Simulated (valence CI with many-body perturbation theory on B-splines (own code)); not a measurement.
# Level structure of Rn⁸¹⁺

Computed by valence CI with perturbative core correlation (CI+MBPT): three valence electrons over a frozen Dirac-Fock core [He], a basis of 11 s, 11 p, 9 d, 7 f, 5 g, 2 h, 1 i functions for each j, with the one-electron correlation potential Σ1, the two-electron term Σ2, the three-electron term Σ3, Breit, model QED; selected CI, second order for the rest (own B-spline code, finite nucleus).

The last digits are not significant, and no measured levels were compared; by estimate large intervals hold to a few tenths of a per cent, small ones and those within an open d or f shell to about a per cent.

Levels 1 to 45 of 103, with energies above the lowest level, (2s^2 2p1/2) J=1/2. "Leading %" is the weight of the configuration and term that name the level; weights of strongly mixed levels are sums over their largest components and can fall short. In the jj column 3d3/2^4 stands for four electrons in 3d with j = 3/2. Lifetimes count E1, E2, E3, M1 and M2 decay at the calculated energies, and are blank where another channel may lead or the interval is too uncertain; long ones can be off by a factor of two.

```
No.  Configuration  Term    J  E (Ry)  Leading %  Lifetime              Leading jj
  1         2s2.2p   2P°  1/2     0.0        100                2s^2 2p1/2 (100 %)
  2         2s.2p2    4P  1/2    26.2         47   25.5 ps      2s 2p1/2^2 (100 %)
  3         2s2.2p   2P°  3/2   216.7         99   2.95 ps       2s^2 2p3/2 (99 %)
  4         2s.2p2    4P  3/2   235.3         89   1.50 ps  2s 2p1/2 2p3/2 (100 %)
  5         2s.2p2    2D  5/2   238.5         65   71.1 ps  2s 2p1/2 2p3/2 (100 %)
  6         2s.2p2    2P  1/2   245.3         68   16.9 fs  2s 2p1/2 2p3/2 (100 %)
  7         2s.2p2    2D  3/2   245.4         60   18.1 fs  2s 2p1/2 2p3/2 (100 %)
  8            2p3   2P°  3/2   272.3         49   24.0 fs    2p1/2^2 2p3/2 (99 %)
  9         2s.2p2    4P  5/2   453.4         65   75.6 fs      2s 2p3/2^2 (100 %)
 10         2s.2p2    2S  1/2   463.3         68   21.8 fs      2s 2p3/2^2 (100 %)
 11         2s.2p2    2P  3/2   463.3         58   11.5 fs      2s 2p3/2^2 (100 %)
 12            2p3   4S°  3/2   484.4         56   11.8 fs   2p1/2 2p3/2^2 (100 %)
 13            2p3   2D°  5/2   486.0        100   12.2 fs   2p1/2 2p3/2^2 (100 %)
 14            2p3   2P°  1/2   491.4        100   11.2 fs   2p1/2 2p3/2^2 (100 %)
 15            2p3   2P°  3/2   705.0         51   7.86 fs         2p3/2^3 (100 %)
 16         2s2.3s    2S  1/2  1120.2         98   1.56 fs          2s^2 3s (98 %)
 17         2s2.3p   2P°  1/2  1128.7         97   41.4 fs       2s^2 3p1/2 (97 %)
 18       2s.2p.3s   4P°  1/2  1137.8         85   1.74 fs      2s 2p1/2 3s (99 %)
 19       2s.2p.3s   4P°  3/2  1140.2         57   1.58 fs     2s 2p1/2 3s (100 %)
 20       2s.2p.3s   2P°  1/2  1143.2         95   1.93 fs      2s 2p1/2 3s (99 %)
 21       2s.2p.3p    4D  1/2  1144.9         72   2.44 fs  2s 2p1/2 3p1/2 (100 %)
 22       2s.2p.3p    4D  3/2  1147.3         38    989 as  2s 2p1/2 3p1/2 (100 %)
 23       2s.2p.3p    4P  1/2  1151.8         44   1.77 fs   2s 2p1/2 3p1/2 (99 %)
 24         2p2.3s    4P  1/2  1168.7         44   1.96 fs       2p1/2^2 3s (98 %)
 25         2p2.3p   2P°  1/2  1175.3         47    618 as    2p1/2^2 3p1/2 (98 %)
 26         2s2.3p   2P°  3/2  1192.6         98   33.3 fs       2s^2 3p3/2 (98 %)
 27         2s2.3d    2D  3/2  1197.7         98    285 as       2s^2 3d3/2 (98 %)
 28       2s.2p.3p    4P  3/2  1210.1         31   3.29 fs  2s 2p1/2 3p3/2 (100 %)
 29       2s.2p.3p    4D  5/2  1212.3         33   1.71 fs   2s 2p1/2 3p3/2 (81 %)
 30       2s.2p.3p    2D  3/2  1213.2         42   1.50 fs  2s 2p1/2 3p3/2 (100 %)
 31       2s.2p.3p    2P  1/2  1213.5         45    924 as  2s 2p1/2 3p3/2 (100 %)
 32       2s.2p.3d   4F°  3/2  1214.2         68   1.09 fs  2s 2p1/2 3d3/2 (100 %)
 33         2s2.3d    2D  5/2  1214.4         79    409 as       2s^2 3d5/2 (79 %)
 34       2s.2p.3d   4F°  5/2  1216.8         38   1.83 fs  2s 2p1/2 3d3/2 (100 %)
 35       2s.2p.3d   2P°  3/2  1218.3         30    244 as  2s 2p1/2 3d3/2 (100 %)
 36       2s.2p.3d   4D°  1/2  1218.6         52    235 as  2s 2p1/2 3d3/2 (100 %)
 37       2s.2p.3d   4P°  5/2  1231.2         32    334 as  2s 2p1/2 3d5/2 (100 %)
 38       2s.2p.3d   2F°  7/2  1233.7         42    339 as  2s 2p1/2 3d5/2 (100 %)
 39       2s.2p.3d   2P°  3/2  1234.7         38    351 as   2s 2p1/2 3d5/2 (94 %)
 40       2s.2p.3d   2F°  5/2  1234.7         44    338 as  2s 2p1/2 3d5/2 (100 %)
 41         2p2.3p   2P°  3/2  1240.7         34   1.21 fs    2p1/2^2 3p3/2 (93 %)
 42         2p2.3d    2D  3/2  1244.3         43   1.77 fs    2p1/2^2 3d3/2 (98 %)
 43         2p2.3d    2D  5/2  1261.5         37    342 as    2p1/2^2 3d5/2 (98 %)
 44       2s.2p.3s   4P°  5/2  1355.3        100   2.35 fs     2s 2p3/2 3s (100 %)
 45       2s.2p.3s   2P°  3/2  1357.9         75   1.36 fs     2s 2p3/2 3s (100 %)
```

The ionisation energy to 2s2 1S_0 of the next ion comes out as 26822 eV (NIST: 26830 ± 160 eV (theoretical)). All 103 levels together are meant to be complete up to 1484.7 Ry.

Run time: the calculation behind this needed 1.9 min (wall time) on one thread of Arm Neoverse V1. The host was shared, so the time is rough.
